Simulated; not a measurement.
One change: `O=C=[N][GeH3]` becomes `[CH3][SnH2][N]=C=O`.

PBE0-D4/def2-TZVP geometries, multiplicity 1. Each molecule was computed in one conformer, which needn't be the lowest.

Elements past krypton have def2 core potentials. Scalar relativity is left out up to krypton.

```json
{"property": "HOMO–LUMO gap (B3LYP/def2-TZVPP) / eV", "`O=C=[N][GeH3]`": "7.92"}
{"property": "HOMO energy (PBE/def2-TZVPP) / eV", "`O=C=[N][GeH3]`": "-7.03"}
{"property": "LUMO energy (B3LYP/def2-TZVPP) / eV", "`O=C=[N][GeH3]`": "-0.25"}
{"property": "HOMO–LUMO gap (PBE/def2-TZVPP) / eV", "`O=C=[N][GeH3]`": "6.13"}
{"property": "LUMO energy (ωB97M-V/def2-TZVPP) / eV", "`O=C=[N][GeH3]`": "1.80"}
{"property": "HOMO energy (PBE0/def2-TZVPP) / eV", "`O=C=[N][GeH3]`": "-8.41"}
```

(1) Give the same properties after the change, and the shifts. (An estimate is asked.)

## Answers

(1) The calculation gave: 
```
                             property  `[CH3][SnH2][N]=C=O`  shift
HOMO–LUMO gap (B3LYP/def2-TZVPP) / eV                  7.15  -0.77
    HOMO energy (PBE/def2-TZVPP) / eV                 -6.65   0.38
  LUMO energy (B3LYP/def2-TZVPP) / eV                 -0.62  -0.37
  HOMO–LUMO gap (PBE/def2-TZVPP) / eV                  5.51  -0.62
LUMO energy (ωB97M-V/def2-TZVPP) / eV                  1.03  -0.77
   HOMO energy (PBE0/def2-TZVPP) / eV                 -8.02   0.39
```

With PBE0 the HOMO rises by 0.39 eV and the LUMO falls by 0.39 eV, so the gap narrows by about 0.78 eV. PBE moves the HOMO by 0.38 eV and ωB97M-V by 0.40 eV.

B3LYP here is the variant with VWN-RPA as its local correlation; programs differ in this.

Positive LUMOs are unbound, so they and the gaps depend on the basis.

Wall-clock times of runs on species here (7 to 10 atoms): PBE0-D4/def2-TZVPP single point (2 runs), 1.9 to 4 s each on 2 threads; B97M-V/def2-TZVPP single point (2 runs), 5 to 9.5 s each on 2 threads; PBE0-D4/def2-TZVP relaxation (2 runs), 21 to 71 s each on 2 threads, plus one NVIDIA H100 GPU for one of the runs; PBE0-D4/def2-TZVP vibrational analysis (2 runs), 53 to 85 s each on 2 threads, plus one NVIDIA H100 GPU for one of the runs. The processor was AMD EPYC 7R13. The hosts and some GPUs were shared, so the times are rough. The program was a development build.
